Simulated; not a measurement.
All-electron atom: Md in [Rn] 5f13 7s2.

Method: Dirac Kohn-Sham, PBEsol, spin-unpolarised, spherical densities, finite nucleus; open shells are shared between the two j in proportion to 2j + 1; Fermi nuclear charge, rms radius 5.89 fm (estimated from 0.836 A^(1/3) + 0.57 fm); computed with a radial shooting solver on a logarithmic mesh with Libxc functionals.

Energy parts (eV):
total: -974244.46
kinetic: 1262765.65
electron-nucleus: -2580445.66
Hartree: 358772.20
exchange-correlation: -15336.65

Orbitals (lengths in bohr, moments of r in powers of bohr; <r^-3> diverges for s and p1/2; r(max) is where P^2 peaks; r(90%) holds 90 % of the orbital's charge):
orbital     occ.  eigenvalue (eV)  r(90%)  <r^-3>    r(max)   <1/r>  small-component weight
1s1/2          2        -145719.0  0.0221       -  0.006781   146.3                1.59e-01
2s1/2          2        -28231.68  0.0777       -   0.04185   37.88                3.82e-02
2p1/2          2        -27361.19  0.0666       -   0.02891   37.98                3.85e-02
2p3/2          4        -21206.07  0.0819   49870   0.03910   25.41                3.11e-02
3s1/2          2        -7329.200   0.189       -    0.1189   13.61                1.33e-02
3p1/2          2        -6919.783   0.181       -    0.1092   13.55                1.33e-02
3p3/2          4        -5467.401   0.209   12890    0.1292   10.20                1.11e-02
3d3/2          4        -4822.000   0.186    2317   0.09855   10.11                1.10e-02
3d5/2          6        -4545.043   0.194    1678    0.1037   9.508                1.05e-02
4s1/2          2        -1961.573   0.394       -    0.2634   5.838                5.00e-03
4p1/2          2        -1769.526   0.394       -    0.2583   5.737                4.91e-03
4p3/2          4        -1373.409   0.448    3582    0.2960   4.592                4.07e-03
4d3/2          4        -1070.087   0.449   616.7    0.2824   4.421                3.85e-03
4d5/2          6        -1000.162   0.464   432.9    0.2928   4.208                3.66e-03
4f5/2          6        -600.2890   0.456   112.9    0.2437   3.973                3.31e-03
4f7/2          8        -580.7458   0.463   104.2    0.2481   3.894                3.23e-03
5s1/2          2        -451.0628   0.785       -    0.5344   2.658                1.75e-03
5p1/2          2        -370.9351   0.813       -    0.5444   2.548                1.65e-03
5p3/2          4        -267.2406   0.930   930.8    0.6191   2.106                1.33e-03
5d3/2          4        -149.9521    1.04   137.8    0.6538   1.886                1.10e-03
5d5/2          6        -134.6799    1.08   94.62    0.6771   1.799                1.03e-03
6s1/2          2         -61.4019    1.76       -     1.121   1.097                4.19e-04
6p1/2          2         -37.5452    1.99       -     1.212  0.9710                3.34e-04
6p3/2          4         -22.0030    2.46   125.8     1.440  0.7712                2.21e-04
5f5/2    5.57143          -6.5023    1.73   13.11    0.7972   1.265                5.51e-04
5f7/2    7.42857          -4.3613    1.82   11.56    0.8149   1.218                5.17e-04
7s1/2          2          -4.1250    5.64       -     3.154  0.3302                3.74e-05

The highest occupied level is 7s1/2 at -4.125 eV. Summed over all electrons, <r^2> = 86.15 bohr^2, which gives a Langevin (diamagnetic) susceptibility term of -68.2 x 10^-6 cm^3/mol. The electron density at the nucleus is 1.326e+07 e/bohr^3. For comparison, the ionisation energy in NIST's Atomic Spectra Database is 6.6 eV (semi-empirical). In exact Kohn-Sham theory the highest level is minus the ionisation energy, but local and semilocal functionals leave it too shallow, through self-interaction and a potential that decays too fast; potentials with the right tail come closer.

Beside tabulated values, note that spin-unpolarised runs miss the spin-polarisation part of the exchange energy of open shells.

Time and hardware: the run behind this needed 0.28 s of wall time on one thread (processor not recorded).
